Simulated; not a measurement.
Ga2+, configuration [Ne] 3s2 3p5 3d10 4s2 (not the ground configuration). Calculated with a radial shooting solver on a logarithmic mesh with Libxc functionals: non-relativistic Kohn-Sham, BP86, spin-polarised, spherical densities, point nucleus; open shells are filled with parallel spins first.

Radial electron density D(r) = 4 pi r^2 rho(r):

| r (bohr) | D(r) (e/bohr) | spin D(r) |
|---|---|---|
| 0.004745 | 4.308 | 0.0000776 |
| 0.006228 | 6.770 | 0.000183 |
| 0.008175 | 10.34 | 0.000455 |
| 0.01064 | 15.05 | 0.00113 |
| 0.01397 | 21.12 | 0.00289 |
| 0.01834 | 27.84 | 0.00732 |
| 0.02388 | 33.71 | 0.0175 |
| 0.03134 | 37.25 | 0.0410 |
| 0.04081 | 36.86 | 0.0876 |
| 0.05357 | 33.22 | 0.175 |
| 0.07032 | 30.10 | 0.306 |
| 0.09156 | 32.07 | 0.444 |
| 0.1202 | 39.11 | 0.501 |
| 0.1578 | 43.46 | 0.357 |
| 0.2054 | 37.86 | 0.0887 |
| 0.2696 | 26.29 | 0.0685 |
| 0.3511 | 21.38 | 0.657 |
| 0.4608 | 24.73 | 1.55 |
| 0.6049 | 25.14 | 1.79 |
| 0.7876 | 17.83 | 1.19 |
| 1.034 | 8.903 | 0.442 |
| 1.346 | 4.005 | 0.0800 |
| 1.767 | 2.047 | -0.00513 |
| 2.319 | 1.023 | -0.00769 |
| 3.02 | 0.3453 | -0.00313 |
| 3.964 | 0.05579 | -0.000653 |
| 5.203 | 0.003698 | -0.0000579 |

D(r) has 3 maxima, at r = 0.0348, 0.156, 0.536 bohr, and minima at 0.0738, 0.348 bohr, inside which lie 2.10, 11.06 electrons.

The run behind this took 0.16 s on one thread (processor not recorded).
